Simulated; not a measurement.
Results of a calculation; reference values are marked as such.
The hafnium ion Hf3+, configuration [Xe] 4f14 5d0.5 6d0.5 (fractional occupations, a model configuration).

Level of theory: scalar-relativistic Kohn-Sham, SCAN, spin-polarised, spherical densities, finite nucleus; open shells are filled with parallel spins first (spin-orbit coupling, left out, can overturn this in heavy ions); meta-GGA in the generalised Kohn-Sham scheme; Fermi nuclear charge, rms radius 5.347 fm (a radial shooting solver on a logarithmic mesh with Libxc functionals).

Energy parts (eV):
part                       energy
total                  -410252.88
kinetic                 449395.25
electron-nucleus      -1009867.46
Hartree                 158600.45
exchange-correlation     -8381.13

Orbitals (lengths in bohr, moments of r in powers of bohr; <r^-3> diverges for s and p1/2; r(90%) holds 90 % of the orbital's charge):
| orbital | occ. | eigenvalue (eV) | r(90%) | <r^-3> | <r> | <1/r> |
|---|---|---|---|---|---|---|
| 1s up | 1 | -65383.17 | 0.0345 | - | 0.01899 | 83.79 |
| 1s down | 1 | -65383.17 | 0.0345 | - | 0.01899 | 83.79 |
| 2s up | 1 | -11232.88 | 0.125 | - | 0.08034 | 19.59 |
| 2s down | 1 | -11232.86 | 0.125 | - | 0.08034 | 19.59 |
| 2p up | 3 | -9863.733 | 0.117 | 17790 | 0.07172 | 17.85 |
| 2p down | 3 | -9863.715 | 0.117 | 17790 | 0.07172 | 17.85 |
| 3s up | 1 | -2594.304 | 0.306 | - | 0.2084 | 7.253 |
| 3s down | 1 | -2594.307 | 0.306 | - | 0.2084 | 7.253 |
| 3p up | 3 | -2182.582 | 0.312 | 3930 | 0.2084 | 6.718 |
| 3p down | 3 | -2182.583 | 0.312 | 3930 | 0.2084 | 6.717 |
| 3d up | 5 | -1694.680 | 0.294 | 509.3 | 0.1891 | 6.347 |
| 3d down | 5 | -1694.670 | 0.294 | 509.3 | 0.1891 | 6.346 |
| 4s up | 1 | -552.4007 | 0.671 | - | 0.4681 | 3.063 |
| 4s down | 1 | -552.3793 | 0.671 | - | 0.4681 | 3.063 |
| 4p up | 3 | -416.7188 | 0.723 | 896.7 | 0.4973 | 2.791 |
| 4p down | 3 | -416.6959 | 0.723 | 896.8 | 0.4973 | 2.791 |
| 4d up | 5 | -240.8227 | 0.804 | 99.03 | 0.5352 | 2.474 |
| 4d down | 5 | -240.7873 | 0.804 | 99.05 | 0.5352 | 2.475 |
| 4f up | 7 | -47.8941 | 1.14 | 15.57 | 0.6719 | 1.922 |
| 4f down | 7 | -47.7891 | 1.13 | 15.62 | 0.6697 | 1.925 |
| 5s up | 1 | -98.8723 | 1.62 | - | 1.128 | 1.176 |
| 5s down | 1 | -98.6535 | 1.62 | - | 1.128 | 1.177 |
| 5p up | 3 | -66.5064 | 1.92 | 121.9 | 1.315 | 0.9908 |
| 5p down | 3 | -66.1825 | 1.91 | 122.6 | 1.311 | 0.9937 |
| 5d up | 0.5 | -29.7391 | 2.85 | 7.050 | 1.880 | 0.6786 |
| 6d up | 0.5 | -12.9704 | 6.68 | 1.347 | 4.713 | 0.2736 |

The highest occupied level is 6d up at -12.970 eV. The electron density at the nucleus is 1.282e+06 e/bohr^3 (large components only). Spin moment in Bohr magnetons: 1.

Empty levels of this run are not shown, since the potential may be unsettled where no density lies.

Timing: the calculation behind this took 0.36 s of wall time on one thread (processor not recorded).
